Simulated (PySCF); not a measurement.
Computed Raman spectrum (relative Raman activity) of a molecule C3H4O3. Coordinates come from a r2SCAN-D4/def2-SVP optimisation. The values are those of a single conformer. The numbers are results of r2SCAN-D4/def2-SVP (PySCF 2.14.0), not measurements. Harmonic, unscaled wavenumbers; measured fundamentals usually lie a few per cent lower.

```tsv
ν (cm⁻¹)	relative intensity
914	2.4
1084	8.1
1129	8.8
1255	5.3
1394	8.1
1547	8.4
1853	12
2876	60
2984	79
3018	100
3043	66
```

Q: Which structure fits?
A) CC1OC(=O)O1
B) O=C1OCCO1
C) O=CC1OCO1

A: C, O=CC1OCO1
